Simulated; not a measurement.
Values are calculated unless marked as measured or tabulated.
Ionisation ladder of bromine, from Br I to Br XXII. Each ion is in the ground configuration listed by NIST, and IE = E(next ion) - E(this ion). Code: a radial shooting solver on a logarithmic mesh with Libxc functionals. Model: non-relativistic Kohn-Sham, LDA (Slater exchange, Perdew-Wang correlation), spin-unpolarised, spherical densities, point nucleus.

| species | configuration | IE, Delta-SCF (eV) | <r> HOMO (bohr) | IE, NIST (eV) | kind | error (eV) |
|---|---|---|---|---|---|---|
| Br I | [Ar] 3d10 4s2 4p5 | 12.728 | 2.11 | 11.814 | exp. | +0.914 |
| Br II | [Ar] 3d10 4s2 4p4 | 22.933 | 1.96 | 21.591 | exp. | +1.342 |
| Br III | [Ar] 3d10 4s2 4p3 | 34.167 | 1.86 | 34.87 | exp. | -0.704 |
| Br IV | [Ar] 3d10 4s2 4p2 | 46.245 | 1.77 | 47.78 | exp. | -1.537 |
| Br V | [Ar] 3d10 4s2 4p1 | 59.008 | 1.69 | 59.60 | exp. | -0.587 |
| Br VI | [Ar] 3d10 4s2 | 87.650 | 1.48 | 87.39 | exp. | +0.260 |
| Br VII | [Ar] 3d10 4s1 | 102.38 | 1.44 | 103.0 | semi-emp. | -0.6 |
| Br VIII | [Ar] 3d10 | 194.37 | 0.573 | 192.6 | exp. | +1.8 |
| Br IX | [Ar] 3d9 | 230.02 | 0.555 | 224 | theory | +6.0 |
| Br X | [Ar] 3d8 | 267.56 | 0.538 | 261 | theory | +6.6 |
| Br XI | [Ar] 3d7 | 306.91 | 0.523 | 301 | theory | +5.9 |
| Br XII | [Ar] 3d6 | 348.01 | 0.509 | 338 | theory | +10.0 |
| Br XIII | [Ar] 3d5 | 390.82 | 0.496 | 393 | theory | -2.2 |
| Br XIV | [Ar] 3d4 | 435.29 | 0.484 | 436 | theory | -0.7 |
| Br XV | [Ar] 3d3 | 481.39 | 0.472 | 481 | theory | +0.4 |
| Br XVI | [Ar] 3d2 | 529.06 | 0.462 | 530 | theory | -0.9 |
| Br XVII | [Ar] 3d1 | 578.28 | 0.452 | 577 | theory | +1.3 |
| Br XVIII | [Ar] | 716.75 | 0.487 | 716 | semi-emp. | +0.5 |
| Br XIX | [Ne] 3s2 3p5 | 763.59 | 0.481 | 761 | semi-emp. | +2.6 |
| Br XX | [Ne] 3s2 3p4 | 811.15 | 0.475 | 810 | semi-emp. | +1.4 |
| Br XXI | [Ne] 3s2 3p3 | 859.40 | 0.469 | 870 | semi-emp. | -10.6 |
| Br XXII | [Ne] 3s2 3p2 | 908.22 | 0.463 | 921 | semi-emp. | -12.6 |

Reference values: NIST Atomic Spectra Database (exp. = measured, semi-emp. = semi-empirical, theory = theoretical value adopted there). Errors are taken from the NIST values before rounding. The ionisation energy per charge of the ion left behind rises most, in proportion, at Br VIII ([Ar] 3d10), from 14.626 to 24.296 eV. Against the entries that are not theoretical the mean signed error is +0.5 % and the largest +7.7 %. Spin polarisation and multiplet splitting are left out, so open shells lie too high by an amount that depends on their filling.

Beside tabulated values, note that spin-unpolarised runs miss the spin-polarisation part of the exchange energy of open shells.

Cost: 23 timed runs behind this needed 0.05 to 3.5 s of wall time each (median 0.06 s), on one thread (processor not recorded).
